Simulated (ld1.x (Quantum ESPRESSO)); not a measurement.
## Scattering properties, ultrasoft potential for Am (Z = 95)

* Element: Am
* Generator: ld1.x (Quantum ESPRESSO) 7.5
* Type: ultrasoft
* Functional: PBE
* Relativity: fully relativistic
* Frozen core: [Xe] 4f14 5d10 5f6
* Valence charge: 11
* Reference configuration: 6s2 6p6 6d1 7s2 7p0
* Partial waves: 6s (bound): rcut 1.90, rcutus 2.10 bohr; 7s (bound): rcut 1.90, rcutus 2.10 bohr; 6p (bound): rcut 2.60, rcutus 2.95 bohr; 7p (bound, empty): rcut 2.60, rcutus 2.95 bohr; 6d (bound): rcut 3.35, rcutus 3.80 bohr; 6d channel at 1.05 Ry: rcut 3.35, rcutus 3.80 bohr
* Local potential: all-electron potential smoothed inside 3.30 bohr (lloc = -1)
* Core correction: none
* Augmentation charge: PSQ, inside the norm-conserving radii

Open shells are filled in proportion to 2j + 1 (rel_dist='average').

The phase is arctan(r·u′/u) with u = r·R(r), unwrapped; energies in Ry, scanned from -6 to 5 Ry. A pole is an energy at which the radial function vanishes at the test radius. The pseudo phase is shifted by a multiple of π to meet the all-electron one at the reference energy, and phase errors are pseudo minus all-electron; the curves can meet again beyond the range given. Levels narrower than the energy grid can be missing from the lists of poles.

```csv
channel,radius (bohr),reference energy (Ry),"poles, all-electron","poles, pseudo",unbroken range about the reference energy with phases within 0.05 rad,phase error 1 Ry above the reference energy (rad)
s,4.12,-0.33,"0.31, 3.94","0.31, 3.78",below 1.7,-0.001
p1/2,4.12,-0.12,"-2.47, 0.92, 4.72","-2.47, 0.90, 4.02",below 1.9,-0.004
p3/2,4.12,-0.07,"-1.65, 1.36","-1.65, 1.32, 4.09",below 2.1,-0.004
d3/2,4.12,-0.18,"0.05, 2.70","0.05, 1.98, 3.62",below 1.8,+0.001
d5/2,4.12,-0.14,"0.13, 2.82","0.13, 1.99, 3.67",below 1.9,+0.001
```

Phases in the d3/2 channel:

```json
{"E (Ry)": "-6.00", "all-electron": "1.471", "pseudo": "1.472"}
{"E (Ry)": "-5.48", "all-electron": "1.466", "pseudo": "1.467"}
{"E (Ry)": "-4.96", "all-electron": "1.461", "pseudo": "1.462"}
{"E (Ry)": "-4.44", "all-electron": "1.454", "pseudo": "1.456"}
{"E (Ry)": "-3.92", "all-electron": "1.446", "pseudo": "1.448"}
{"E (Ry)": "-3.40", "all-electron": "1.437", "pseudo": "1.439"}
{"E (Ry)": "-2.88", "all-electron": "1.425", "pseudo": "1.427"}
{"E (Ry)": "-2.36", "all-electron": "1.409", "pseudo": "1.411"}
{"E (Ry)": "-1.84", "all-electron": "1.385", "pseudo": "1.388"}
{"E (Ry)": "-1.32", "all-electron": "1.346", "pseudo": "1.349"}
{"E (Ry)": "-0.80", "all-electron": "1.256", "pseudo": "1.260"}
{"E (Ry)": "-0.28", "all-electron": "0.153", "pseudo": "0.158"}
{"E (Ry)": "0.24", "all-electron": "-1.703", "pseudo": "-1.701"}
{"E (Ry)": "0.76", "all-electron": "-2.018", "pseudo": "-2.017"}
{"E (Ry)": "1.28", "all-electron": "-3.768", "pseudo": "-3.768"}
{"E (Ry)": "1.80", "all-electron": "-4.513", "pseudo": "-4.550"}
{"E (Ry)": "2.32", "all-electron": "-4.657", "pseudo": "-7.670"}
{"E (Ry)": "2.84", "all-electron": "-4.730", "pseudo": "-7.791"}
{"E (Ry)": "3.36", "all-electron": "-4.794", "pseudo": "-7.838"}
{"E (Ry)": "3.88", "all-electron": "-4.890", "pseudo": "-7.868"}
{"E (Ry)": "4.40", "all-electron": "-5.218", "pseudo": "-7.892"}
{"E (Ry)": "4.92", "all-electron": "-7.295", "pseudo": "-7.914"}
```

The run behind this needed 3 s (wall time) on one thread (processor not recorded).
